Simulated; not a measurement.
The numbers below are computed, except where a source is named.
Species: the germanium ion Ge2+. Configuration: [Ar] 3d8 4s2 4p2 (not the ground configuration).

Code: a radial shooting solver on a logarithmic mesh with Libxc functionals. Model: scalar-relativistic Kohn-Sham, XLYP, spin-polarised, spherical densities, finite nucleus; open shells are filled with parallel spins first; Fermi nuclear charge, rms radius 4.0742 fm.

Energy parts (hartree):
| part | energy |
|---|---|
| total | -2096.01635 |
| kinetic | 2134.27636 |
| electron-nucleus | -5005.97819 |
| Hartree | 854.33687 |
| exchange-correlation | -78.65140 |

Orbitals (lengths in bohr, moments of r in powers of bohr; r(90%) holds 90 % of the orbital's charge):
orbital,occ.,eigenvalue (hartree),<r^2>,r(90%)
1s up,1,-404.6777,0.002973,0.0840
1s down,1,-404.6725,0.002973,0.0840
2s up,1,-52.24699,0.05206,0.325
2s down,1,-52.17963,0.05198,0.325
2p up,3,-45.87945,0.04138,0.300
2p down,3,-45.82611,0.04131,0.300
3s up,1,-7.83334,0.4337,0.914
3s down,1,-7.71767,0.4356,0.917
3p up,3,-5.87531,0.4662,0.964
3p down,3,-5.76081,0.4691,0.967
3d up,5,-2.66689,0.5577,1.11
3d down,3,-2.55055,0.5661,1.12
4s up,1,-1.34552,3.527,2.58
4s down,1,-1.26425,3.611,2.63
4p up,2,-0.93447,4.793,3.04
4p down,0,-0.86043,5.077,3.16
4d up,0,-0.41971,11.14,4.72
5s up,0,-0.41989,19.62,5.96

The highest occupied level is 4p up at -25.428 eV. The spin density at the nucleus is -0.574 e/bohr^3 (1s -0.273, 2s -2.222, 3s 1.660, 4s 0.261). The density falls to 0.001 e/bohr^3 at r = 3.66 bohr. Summed over all electrons, <r^2> = 25.24 bohr^2, which gives a Langevin (diamagnetic) susceptibility term of -20 x 10^-6 cm^3/mol. Spin moment in Bohr magnetons: 4.

Cost: the run behind this took 0.31 s (wall time) on one thread (processor not recorded).
